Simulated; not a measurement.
Ga4+, configuration [Ne] 3s1 3p6 3d9 4s1 (not the ground configuration). Calculated with a radial shooting solver on a logarithmic mesh with Libxc functionals: non-relativistic Kohn-Sham, BLYP, spin-unpolarised, spherical densities, point nucleus.

X-ray form factor f0, the Fourier transform of the density (f0(0) = 27):

sin(theta)/lambda (1/angstrom)  f0 (electrons)
0.05                                    26.759
0.1                                     26.071
0.15                                    25.024
0.2                                     23.730
0.25                                    22.298
0.3                                     20.810
0.4                                     17.887
0.5                                     15.229
0.6                                     12.957
0.8                                      9.664
1                                        7.738
1.25                                     6.408
1.5                                      5.551
2                                        4.155

Time and hardware: the calculation behind this took 0.09 s (wall time) on one thread (processor not recorded).
